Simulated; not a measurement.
The gradient vanishes at this geometry of WH4 (point group Td).

```xyz
5

W      0.0000     0.0000     0.0000
H      1.6462    -0.0070     0.4686
H     -0.3339     1.4238    -0.8892
H     -0.9905    -0.0469     1.3951
H     -0.3216    -1.3698    -0.9744
```
Charge 0, spin multiplicity 3.

Q: A frequency calculation with B3LYP (VWN5)/def2-TZVP with def2 ECPs, unrestricted follows. What does it show?

A: Minimum. Vibrational wavenumbers (cm⁻¹): 584, 584, 584, 681, 681, 1957, 1957, 1957, 2000. No other multiplicity that converged ends lower. At this point <S²> = 2.02. Spin–orbit coupling is left out, which matters for heavy atoms.
